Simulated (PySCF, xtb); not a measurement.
B(F)2(Cl)(NH3) (BClF₂H₃N), SMILES ClB(F)F.N (of its parts, which are bonded in the computed structure), neutral, multiplicity 1.

Harmonic wavenumbers (cm⁻¹) from GFN2-xTB run with xtb 6.7.1 at its own minimum, in rising order: 68, 217, 241, 312, 330, 403, 524, 590, 724, 748, 993, 1140, 1230, 1452, 1457, 3367, 3388, 3392.

What does PBE-D3(BJ)/def2-SVP (PySCF 2.14.0) give at its own minimum? (The exact figures need the calculation; the answer reports its results.)

113, 234, 255, 337, 369, 425, 571, 685, 789, 833, 1086, 1247, 1259, 1544, 1560, 3363, 3488, 3503. Paired by order, the mean absolute difference is 61 cm⁻¹ and the zero-point energies are 29.4 and 31.0 kcal/mol.
